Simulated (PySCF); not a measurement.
C2H3O2, charge -1. Atoms are numbered in the order given.

```xyz
7

C     -1.3351    -0.1565    -0.0089
C      0.2059     0.0177     0.0003
O      0.8850    -1.0290    -0.0935
O      0.6052     1.1997     0.1030
H     -1.7554     0.2479     0.9256
H     -1.6240    -1.2119    -0.1156
H     -1.7672     0.4310    -0.8345
```
Charge -1, spin multiplicity 1.

Geometry: PBE0-D3(BJ)/def2-SVPD.

Method: PBE0/def2-TZVPD in PySCF.

Mulliken values depend strongly on the basis, most of all with diffuse functions as here. Atomic charges (e):

| atom | Mulliken | meta-Löwdin | IAO |
|---|---|---|---|
| C1 | -0.41 | -0.42 | (withheld) |
| C2 | 0.36 | 0.50 | (withheld) |
| O3 | -0.66 | -0.68 | (withheld) |
| O4 | -0.67 | -0.69 | (withheld) |
| H5 | 0.12 | 0.10 | (withheld) |
| H6 | 0.15 | 0.09 | (withheld) |
| H7 | 0.12 | 0.10 | (withheld) |

### Question
Complete the blanks. (The exact figures need the calculation; the answer reports its results.)

### Answer

- C1, IAO: -0.51
- C2, IAO: 0.53
- O3, IAO: -0.69
- O4, IAO: -0.70
- H5, IAO: 0.13
- H6, IAO: 0.12
- H7, IAO: 0.13
